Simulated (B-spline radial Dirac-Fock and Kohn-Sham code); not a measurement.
X-ray emission lines of Lr

System: the Lr atom, [Rn] 5f14 6d2 7p1 (an excited configuration).

Level of theory: relaxed Dirac-Fock hole states (ΔSCF) with Breit and QED corrections and a finite nucleus; a radial finite-basis atomic code. A line energy is the difference of two single-hole energies; the list is a selection of electric-dipole transitions between resolved j subshells. Electron correlation is not included.

```csv
line,energy (eV),wavelength (Å)
Kβ2' (K-N3),151431.2,0.081875
Kβ2'' (K-N2),150984.5,0.082117
Kβ1 (K-M3),147086.9,0.084293
Kβ3 (K-M2),145475.7,0.085227
Kα1 (K-L3),130599.4,0.094935
Kα2 (K-L2),123854.4,0.10010
Lγ4 (L1-O3),29779.1,0.41635
Lγ6 (L2-O4),28923.2,0.42867
Lγ3 (L1-N3),28566.0,0.43403
Lγ2 (L1-N2),28119.3,0.44092
Lγ1 (L2-N4),27907.7,0.44427
Lγ5 (L2-N1),26917.7,0.46060
Lβ3 (L1-M3),24221.7,0.51187
Lβ1 (L2-M4),23924.4,0.51823
Lβ4 (L1-M2),22610.5,0.54835
Lβ5 (L3-O5),22195.6,0.55860
Lβ7 (L3-O1),21838.0,0.56774
Lβ2 (L3-N5),21240.6,0.58371
Lη (L2-M1),21168.1,0.58571
Lβ15 (L3-N4),21162.7,0.58586
Lβ6 (L3-N1),20172.7,0.61461
Lα1 (L3-M5),17478.4,0.70936
Lα2 (L3-M4),17179.5,0.72170
Lℓ (L3-M1),14423.2,0.85962
Mγ (M3-N5),4753.1,2.6085
Mβ (M4-N6),4498.2,2.7563
Mα1 (M5-N7),4220.7,2.9375
Mα2 (M5-N6),4199.3,2.9525
Mζ1 (M5-N3),3353.4,3.6972
Mζ2 (M4-N2),3205.6,3.8677
```

Values without a named source are computed, but for edge energies of neutral atoms, which are taken from tables.
